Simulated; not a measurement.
Consider the silylene formation by 1,1-elimination: `S=C[SiH2]S` → `C=S` + `[SiH]S`.

Calculated with an electronic-structure code (gas phase, PBE0-D4/def2-TZVP geometries, no zero-point term in ΔE). CBS: MP2 limit from def2 TZ/QZ plus the TZ coupled-cluster correction, frozen cores. This one scheme is used for every species. DFT in def2-TZVPP. One conformer a species, not always the lowest.

Question: Is it downhill or uphill in electronic energy at CCSD(T)/CBS, and by how much? (Best estimate.)

Answer: the program gave: Uphill: ΔE = +166.1 kJ/mol.

Question: What do these levels give: LDA (SPW92), revPBE-D4, BLYP-D4, r2SCAN0-D4, r2SCANh, HF/def2-QZVPP? (Best estimate.)

Answer: Computed: LDA (SPW92) 182.4, revPBE-D4 158.3, BLYP-D4 146.5, r2SCAN0-D4 180.6, r2SCANh 175.2, HF/def2-QZVPP 152.4 kJ/mol.

Question: What do rigid-rotor, harmonic-oscillator terms from PBE0-D4/def2-TZVP frequencies (298.15 K, 1 bar) make of the CCSD(T)/CBS value? (An estimate is asked.)

Answer: the program gave: ΔZPE = -3.6 kJ/mol, ΔH = +164.7 kJ/mol, ΔS = 145 J/(mol·K), ΔG = +121.6 kJ/mol. Modes under 50 cm⁻¹ make the entropy rough.

Largest T1 diagnostic among the species: 0.016.

From BLYP to BHLYP (50 % exact exchange), in def2-TZVPP and without D4, ΔE moves by +31.1 kJ/mol. The D4 term adds +15.6 kJ/mol with B3LYP and +8.6 kJ/mol with PBE0; it sums over pairs of atoms, weighted by their polarisabilities, and B3LYP, whose exchange is more repulsive, gets the larger term.

B3LYP here is the variant with VWN-RPA as its local correlation; programs differ in this.

Wall times of runs on species here (4 to 8 atoms): BLYP-D4/def2-TZVPP single point (3 runs), 0.55 to 2.6 s each; PBE0-D4/def2-TZVPP single point (3 runs), 0.6 to 3.8 s each; PBE0-D4/def2-TZVP relaxation (3 runs), 3.9 to 43 s each; PBE0-D4/def2-TZVP vibrational analysis (3 runs), 12 s to 2.1 min each. They ran on 2 threads of Arm Neoverse V1 or Arm Neoverse V2 (where recorded). Some hosts were shared, and the program was a development build.
